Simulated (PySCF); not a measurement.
Isomers of C8H15P, mass 142.091 u with the commonest isotopes. Theory: PBE0/pcSseg-1 in PySCF (dipole) on a GFN2-xTB geometry, gas phase. One conformer each, none proved a minimum here; rigid rotors.

Question: Order these by radius of gyration √(Σ m r²/M), smallest first.
A. `C=CP(C)(C)(C=C)C=C`
B. `[CH3:1][CH:2]([CH3:3])[C:4]1=[CH:5][P:6]1[CH:7]([CH3:8])[CH3:9]` with C1–C2–C4–C5 -146°, C5–P6–C7–C8 -85°
C. `[CH2:1]=[CH:2][CH2:3][P@@:4](=[CH2:5])([CH3:6])[C:7](=[CH2:8])[CH3:9]` with C1–C2–C3–P4 103°, C2–C3–P4–C5 161°, C3–P4–C7–C8 89°
D. `C=P12CCC(CC1)CC2`
E. `[CH3:1][CH2:2]/[CH:3]=[P:4]/[CH:5]1[CH2:6][CH2:7][CH2:8][CH2:9]1` with C1–C2–C3–P4 -113°, C3–P4–C5–C6 162°, P4–C5–C6–C7 162°, C5–C6–C7–C8 -26°, C6–C7–C8–C9 1°, C7–C8–C9–C5 24°
F. `[CH2:1]=[CH:2][P:3]1(=[CH2:4])[CH2:5][CH2:6][CH2:7][CH2:8][CH2:9]1` with C1–C2–P3–C4 -93°, C2–P3–C5–C6 -162°, P3–C5–C6–C7 62°, C5–C6–C7–C8 -66°, C6–C7–C8–C9 66°
G. `[CH3:1][C:2]([CH3:3])([CH3:4])/[CH:5]=[P:6]/[CH:7]1[CH2:8][CH2:9]1` with C5–P6–C7–C8 -144°

Answer: D (1.890 Å), A (2.046 Å), F (2.082 Å), C (2.122 Å), B (2.318 Å), G (2.525 Å), E (2.592 Å).

Question: Order these by rotational constant C, largest first.
A. `C=P12CCC(CC1)CC2`
B. `C=CP(C)(C)(C=C)C=C`
C. `[CH3:1][C:2]([CH3:3])([CH3:4])/[CH:5]=[P:6]/[CH:7]1[CH2:8][CH2:9]1` with C5–P6–C7–C8 -144°
D. `[CH2:1]=[CH:2][P:3]1(=[CH2:4])[CH2:5][CH2:6][CH2:7][CH2:8][CH2:9]1` with C1–C2–P3–C4 -93°, C2–P3–C5–C6 -162°, P3–C5–C6–C7 62°, C5–C6–C7–C8 -66°, C6–C7–C8–C9 66°
E. `[CH3:1][CH2:2]/[CH:3]=[P:4]/[CH:5]1[CH2:6][CH2:7][CH2:8][CH2:9]1` with C1–C2–C3–P4 -113°, C3–P4–C5–C6 162°, P4–C5–C6–C7 162°, C5–C6–C7–C8 -26°, C6–C7–C8–C9 1°, C7–C8–C9–C5 24°
F. `[CH3:1][CH:2]([CH3:3])[C:4]1=[CH:5][P:6]1[CH:7]([CH3:8])[CH3:9]` with C1–C2–C4–C5 -146°, C5–P6–C7–C8 -85°

Answer: A (1289 MHz), B (1190 MHz), D (975.8 MHz), F (727.4 MHz), C (607.9 MHz), E (544.6 MHz).

Question: Order these by dipole moment, smallest first.
A. `C=P12CCC(CC1)CC2`
B. `[CH2:1]=[CH:2][CH2:3][P@@:4](=[CH2:5])([CH3:6])[C:7](=[CH2:8])[CH3:9]` with C1–C2–C3–P4 103°, C2–C3–P4–C5 161°, C3–P4–C7–C8 89°
C. `[CH3:1][CH:2]=[C:3]=[P:4][CH2:5][C:6]([CH3:7])([CH3:8])[CH3:9]` with C3–P4–C5–C6 108°
D. `C=CP(C)(C)(C=C)C=C`
E. `[CH3:1][C:2]([CH3:3])([CH3:4])/[CH:5]=[P:6]/[CH:7]1[CH2:8][CH2:9]1` with C5–P6–C7–C8 -144°
F. `[CH3:1][CH2:2]/[CH:3]=[P:4]/[CH:5]1[CH2:6][CH2:7][CH2:8][CH2:9]1` with C1–C2–C3–P4 -113°, C3–P4–C5–C6 162°, P4–C5–C6–C7 162°, C5–C6–C7–C8 -26°, C6–C7–C8–C9 1°, C7–C8–C9–C5 24°
G. `[CH2:1]=[CH:2][P:3]1(=[CH2:4])[CH2:5][CH2:6][CH2:7][CH2:8][CH2:9]1` with C1–C2–P3–C4 -93°, C2–P3–C5–C6 -162°, P3–C5–C6–C7 62°, C5–C6–C7–C8 -66°, C6–C7–C8–C9 66°
H. `[CH3:1][CH:2]([CH3:3])[C:4]1=[CH:5][P:6]1[CH:7]([CH3:8])[CH3:9]` with C1–C2–C4–C5 -146°, C5–P6–C7–C8 -85°

Answer: D (0.20 D), E (1.14 D), F (1.32 D), C (1.62 D), H (1.90 D), G (2.81 D), B (3.22 D), A (3.74 D).

```tsv
SMILES	point group	Ia (u·Å²)	Ib (u·Å²)	Ic (u·Å²)	κ	μa (D)	μb (D)	μc (D)
CC/C=P/C1CCCC1	C1	143.69	837.62	927.90	-0.96	0.09	0.99	0.87
C=P12CCC(CC1)CC2	C1	233.46	389.19	392.01	-0.98	3.62	0.15	0.96
CC(C)(C)/C=P/C1CC1	near Cs	153.53	827.06	831.33	-1.00	0.09	1.12	0.13
C=CP1(=C)CCCCC1	C1	230.33	483.93	517.90	-0.89	0.62	1.06	2.53
CC=C=PCC(C)(C)C	C1	191.54	777.53	833.82	-0.96	0.26	1.55	0.35
C=CC[P@@](=C)(C)C(=C)C	C1	309.62	443.82	525.82	-0.47	1.90	2.10	1.53
CC(C)C1=CP1C(C)C	C1	230.02	602.66	694.80	-0.85	1.33	0.41	1.29
C=CP(C)(C)(C=C)C=C	C1	356.45	408.89	424.86	-0.59	0.05	0.17	0.10
```

Cost: 8 timed runs behind this (PBE0/pcSseg-1 NMR shielding; inputs of 24 atoms) took 52 s to 2.7 min of wall time each (median 58 s), on one thread of Arm Neoverse V1 or Arm Neoverse V2 (where recorded). Some hosts were shared with other jobs, which can slow a run.
